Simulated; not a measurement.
`[ZnH][O][SiH2]Br` + H–F → `F[SiH2][O][ZnH]` + HBr at 700 K and 1 bar (ligand exchange at the Si–Br bond).

Gas-phase electronic energies from the program, PBE0-D4/def2-TZVP geometries. CBS: MP2 limit from def2 TZ/QZ plus the TZ coupled-cluster correction, frozen cores. This one scheme is used for every species. For Br outer-core shells are correlated without core-valence functions, which leaves a few kJ/mol of doubt a bond. Scalar relativity is left out up to krypton. One conformer a species, not always the lowest.

| species | CCSD(T)/CBS energy (Eh) | H − E (kJ/mol) | S (J/(mol·K)) |
| --- | --- | --- | --- |
| `[ZnH][O][SiH2]Br` | -4717.86743 | 141.9 | 455.9 |
| H–F | -100.39570 | 45.2 | 198.5 |
| `F[SiH2][O][ZnH]` | -2244.35972 | 143.8 | 432.2 |
| HBr | -2573.91920 | 36.5 | 223.7 |

H − E and S are ideal-gas, rigid-rotor, harmonic terms from PBE0-D4/def2-TZVP, for one conformer and one mirror image of each species. 1 Eh = 2625.50 kJ/mol, R = 8.31446 J/(mol·K).

**Question.** By hand: ΔE, ΔH, ΔS and ΔG.

**Answer.** ΔE = (-2244.35972) + (-2573.91920) − (-4717.86743) − (-100.39570) = -0.01579 Eh = -41.5 kJ/mol. Δ(H − E) = 143.8 + 36.5 − 141.9 − 45.2 = -6.8, so ΔH = -48.3 kJ/mol. ΔS = 432.2 + 223.7 − 455.9 − 198.5 = 1.5 J/(mol·K). ΔG = -48.3 − 700 × (1.5)/1000 = -49.3 kJ/mol.

**Question.** By hand: the equilibrium constant, and the temperature at which ΔG would vanish if ΔH and ΔS stayed fixed.

**Answer.** log₁₀ K = −ΔG/(RT ln 10) = 3.7. ΔH and −TΔS have one sign here, so there is no such temperature.

The number of gas molecules stays the same, so ΔS is small and ΔH decides. A doubt of 5 kJ/mol in ΔE shifts log₁₀ K by 0.4 here. Other conformers and mirror images would add mixing entropy, several J/(mol·K) or more a flexible species. Modes under 60 cm⁻¹, often nearly free rotors, make the harmonic entropy too high. These are equilibria of isolated gas molecules and say nothing of rates. Largest T1 diagnostic: 0.015 (customary marks: 0.02 for closed shells, 0.045 for open ones).

ΔS is within the doubt of such terms, so its sign, and with it that verdict, could turn.

Wall times of runs on species here (2 to 7 atoms): PBE0-D4/def2-TZVP relaxation (4 runs), 0.76 to 42 s each; PBE0-D4/def2-TZVP vibrational analysis (4 runs), 1.2 s to 2.1 min each. They ran on 2 to 4 threads of various AMD EPYC and Arm Neoverse processors (where recorded). Some hosts were shared with other jobs. The program was a development build.
